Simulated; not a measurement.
Reaction (formal exchange of groups at the Si–Al bond): `[CH3][AlH][SiH2]Cl` + `Ic1ccccc1` → `Cl[SiH2]I` + `[CH3][AlH][c]1ccccc1`

Computed with an electronic-structure code on PBE0-D4/def2-TZVP structures; ΔE is electronic, products minus reactants. CCSD(T)/CBS is the MP2 limit (def2-TZVPP, def2-QZVPP) plus CCSD(T) − MP2 in def2-TZVPP, frozen cores. DFT in def2-TZVPP. def2 core potentials past Kr. For I outer-core shells are correlated without core-valence functions, which leaves a few kJ/mol of doubt a bond. One conformer a species, not always the lowest.

```csv
species,PBE0-D4 energy (Eh)
`[CH3][AlH][SiH2]Cl`,-1033.48955
`Ic1ccccc1`,-529.18146
`Cl[SiH2]I`,-1048.45663
`[CH3][AlH][c]1ccccc1`,-514.26219
```

Q: Work out ΔE.

A: ΔE = (-1048.45663) + (-514.26219) − (-1033.48955) − (-529.18146) = -0.04781 Eh = -1.30 eV. CCSD(T)/CBS gives -1.37 eV.

Largest T1 diagnostic among the species: 0.010.

Leaving LDA and LC-ωPBE aside and taking each functional with its dispersion term where it has one, the values, not all of them listed here, spread over 0.24 eV, from BHLYP-D4 to PBE-D4. In def2-TZVPP, CCSD(T) changes the Hartree–Fock value by +0.24 eV (the triples alone add +0.03 eV) and MP2 changes it by +0.15 eV. From PBE to PBE0 (25 % exact exchange), in def2-TZVPP and without D4, ΔE moves by −0.10 eV.

Wall-clock times of runs on species here: PBE0-D4/def2-TZVP vibrational analysis (3 runs), 22 s to 5.8 min each. They ran on 2 threads of AMD EPYC or AMD EPYC 7R13 (where recorded), plus one NVIDIA H100 GPU for one of the runs. Some shared hosts and GPUs; development build.
